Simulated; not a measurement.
Th, 90 electrons, occupied as [Rn] 6d2 7d2 (not the ground configuration). Method: Dirac Kohn-Sham, B86b exchange with PBE correlation, spin-unpolarised, spherical densities, finite nucleus; open shells fill j = l - 1/2 first; Fermi nuclear charge, rms radius 5.7848 fm; computed with a radial shooting solver on a logarithmic mesh with Libxc functionals.

Normalised radial functions P(r) = r R(r) (large component), r in bohr:

r           5d3/2    6p1/2
0.001114   0.0001   0.0102
0.001317   0.0001   0.0120
0.001571   0.0002   0.0142
0.001858   0.0002   0.0168
0.002198   0.0003   0.0199
0.002621   0.0005   0.0239
0.0031     0.0008   0.0285
0.003697   0.0011   0.0343
0.004373   0.0017   0.0411
0.005215   0.0025   0.0496
0.006169   0.0038   0.0593
0.007298   0.0056   0.0707
0.008702   0.0085   0.0845
0.01029    0.0127   0.0994
0.01227    0.0192   0.1164
0.01452    0.0283   0.1331
0.01731    0.0421   0.1496
0.02048    0.0609   0.1620
0.02423    0.0869   0.1684
0.02889    0.1237   0.1643
0.03418    0.1696   0.1459
0.04075    0.2291   0.1075
0.04821    0.2949   0.0509
0.05749    0.3672  -0.0265
0.068      0.4283  -0.1089
0.08044    0.4650  -0.1836
0.09592    0.4548  -0.2300
0.1135     0.3772  -0.2207
0.1353     0.2114  -0.1399
0.1601    -0.0203  -0.0020
0.1909    -0.3005   0.1683
0.2258    -0.5373   0.2953
0.2671    -0.6645   0.3252
0.3185    -0.6089   0.2143
0.3767    -0.3535  -0.0082
0.4492     0.0795  -0.2789
0.5314     0.5490  -0.4607
0.6337     0.9659  -0.4692
0.7496     1.1886  -0.2722
0.8867     1.1994   0.0734
1.057      1.0205   0.4739
1.251      0.7540   0.7700
1.492      0.4715   0.9078
1.764      0.2587   0.8649
2.104      0.1159   0.6890
2.489      0.0447   0.4737
2.944      0.0140   0.2785
3.511      0.0032   0.1336
4.153      0.0006   0.0548
4.952      0.0001   0.0171
5.858      0.0000   0.0045
6.985      0.0000   0.0008
8.263      0.0000   0.0001
9.775      0.0000   0.0000
11.66      0.0000   0.0000
13.79      0.0000   0.0000
16.44      0.0000   0.0000
19.45      0.0000   0.0000
23.19      0.0000   0.0000
27.43      0.0000   0.0000

5d3/2: eigenvalue -100.10 eV, 2 radial nodes at r = 0.158, 0.436 bohr, <r> = 0.913 bohr, 90 % of the charge inside 1.33 bohr. 6p1/2: eigenvalue -34.727 eV, 4 radial nodes at r = 0.0543, 0.160, 0.375, 0.858 bohr, <r> = 1.72 bohr, 90 % of the charge inside 2.46 bohr.

Time and hardware: the run behind this took 0.2 s on one thread of Arm Neoverse V2. The host was shared with other jobs.
